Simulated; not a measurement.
All-electron atom: the sulfur ion S3+ in [Ne] 3s2 3p1 (the NIST ground configuration).

All-electron calculation, scalar-relativistic Kohn-Sham, PBE, spin-polarised, spherical densities, point nucleus; open shells are filled with parallel spins first. Program: a radial shooting solver on a logarithmic mesh with Libxc functionals.

Energy parts (eV):
| part | energy |
|---|---|
| total | -10790.906 |
| kinetic | 10834.445 |
| electron-nucleus | -25206.583 |
| Hartree | 4244.355 |
| exchange-correlation | -663.124 |

Orbitals (lengths in bohr, moments of r in powers of bohr):
1s up: occ. 1; eigenvalue (eV) -2449.181; <r> 0.09687; <r^4> 0.0004123
1s down: occ. 1; eigenvalue (eV) -2448.986; <r> 0.09687; <r^4> 0.0004122
2s up: occ. 1; eigenvalue (eV) -253.4354; <r> 0.4779; <r^4> 0.1339
2s down: occ. 1; eigenvalue (eV) -253.2311; <r> 0.4778; <r^4> 0.1334
2p up: occ. 3; eigenvalue (eV) -198.4206; <r> 0.4409; <r^4> 0.1268
2p down: occ. 3; eigenvalue (eV) -198.1434; <r> 0.4408; <r^4> 0.1262
3s up: occ. 1; eigenvalue (eV) -52.9851; <r> 1.519; <r^4> 10.76
3s down: occ. 1; eigenvalue (eV) -51.2979; <r> 1.521; <r^4> 10.96
3p up: occ. 1; eigenvalue (eV) -40.9924; <r> 1.658; <r^4> 16.27
3p down: occ. 0; eigenvalue (eV) -39.3487; <r> 1.668; <r^4> 16.92
3d up: occ. 0; eigenvalue (eV) -24.6532; <r> 1.984; <r^4> 38.47
3d down: occ. 0; eigenvalue (eV) -23.2367; <r> 2.022; <r^4> 42.33
4s up: occ. 0; eigenvalue (eV) -19.4108; <r> 3.455; <r^4> 254.9

The highest occupied level is 3p up at -40.992 eV. For comparison, the ionisation energy in NIST's Atomic Spectra Database is 47.22 eV (semi-empirical). In exact Kohn-Sham theory the highest level is minus the ionisation energy, but local and semilocal functionals leave it too shallow, through self-interaction and a potential that decays too fast; potentials with the right tail come closer. Spin moment in Bohr magnetons: 1. The density falls to 0.001 e/bohr^3 at r = 3.10 bohr. Summed over all electrons, <r^2> = 10.48 bohr^2, which gives a Langevin (diamagnetic) susceptibility term of -8.3 x 10^-6 cm^3/mol.

The run behind this took 0.18 s of wall time on one thread (processor not recorded).
